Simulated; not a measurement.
Reactions of Ge3H10Si (`[SiH3][GeH2][GeH2][GeH3]`).

Program: an electronic-structure code. Geometries: PBE0-D4/def2-TZVP. ΔE: electronic, gas phase. CBS: MP2 limit from def2 TZ/QZ plus the TZ coupled-cluster correction, frozen cores. This one scheme is used for every species. DFT in def2-TZVPP. For Ge outer-core shells are correlated without core-valence functions, which leaves a few kJ/mol of doubt a bond. Scalar relativity is left out up to krypton. One conformer a species, not always the lowest.

| reaction | CCSD(T)/CBS(def2) (kcal/mol) |
| --- | --- |
| `[SiH3][GeH2][GeH2][GeH3]` + `CSCF` → `C[S][GeH2][SiH3]` + `F[CH2][GeH2][GeH3]` | ? |
| `[SiH3][GeH2][GeH2][GeH3]` + `[GeH3][GeH2][GeH2][GeH3]` → `[GeH3][GeH2][GeH2][GeH2][GeH2][GeH3]` + `[SiH3][GeH3]` | -1.7 |
| `[SiH3][GeH2][GeH2][GeH3]` + `CCCF` → `F[CH2][GeH2][GeH3]` + `C[CH2][GeH2][SiH3]` | 16.5 |
| `[SiH3][GeH2][GeH2][GeH3]` + H₂S → `[SiH3][GeH2][SH]` + `[GeH3][GeH3]` | 0.6 |
| `[SiH3][GeH2][GeH2][GeH3]` + H–F → `[F][GeH2][GeH3]` + `[SiH3][GeH3]` | 0.5 |
| `[SiH3][GeH2][GeH2][GeH3]` + `CCO` → `O[CH2][GeH2][SiH3]` + `[CH3][GeH2][GeH3]` | ? |
| `[SiH3][GeH2][GeH2][GeH3]` + `F[SiH2][GeH3]` → `[F][GeH3]` + `[SiH3][GeH2][GeH2][SiH2][GeH3]` | 17.8 |
| `[SiH3][GeH2][GeH2][GeH3]` + H–F → `[F][GeH2][SiH3]` + `[GeH3][GeH3]` | ? |
| `[SiH3][GeH2][GeH2][GeH3]` + `CCO` → `[OH][GeH2][GeH3]` + `C[CH2][GeH2][SiH3]` | -8.6 |
| `[SiH3][GeH2][GeH2][GeH3]` + `ClB(Cl)[SiH2][GeH3]` → `[SiH3][GeH2][GeH2][SiH2][GeH3]` + `Cl[B](Cl)[GeH3]` | 0.7 |

(1) Fill in the missing values. (An estimate is asked.)

Largest T1 diagnostic: 0.013, for `ClB(Cl)[SiH2][GeH3]`.

Results:

(1) The calculation gave: `[SiH3][GeH2][GeH2][GeH3]` + `CSCF` → `C[S][GeH2][SiH3]` + `F[CH2][GeH2][GeH3]`: -0.4 kcal/mol; `[SiH3][GeH2][GeH2][GeH3]` + `CCO` → `O[CH2][GeH2][SiH3]` + `[CH3][GeH2][GeH3]`: +13.0 kcal/mol; `[SiH3][GeH2][GeH2][GeH3]` + H–F → `[F][GeH2][SiH3]` + `[GeH3][GeH3]`: +0.5 kcal/mol.

Wall-clock times of runs on species here (2 to 20 atoms): PBE0-D4/def2-TZVPP single point (24 runs), 0.15 to 12 s each on 2 to 11 threads, plus one NVIDIA H100 GPU for 6 of the runs; PBE0-D4/def2-TZVP vibrational analysis (17 runs), 1.2 s to 2.9 min each on 2 to 4 threads, plus one NVIDIA H100 GPU for 2 of the runs. They ran on various AMD EPYC, Arm Neoverse and Intel Xeon processors (where recorded). Some hosts and some GPUs were shared, so the times are rough. The program was a development build.
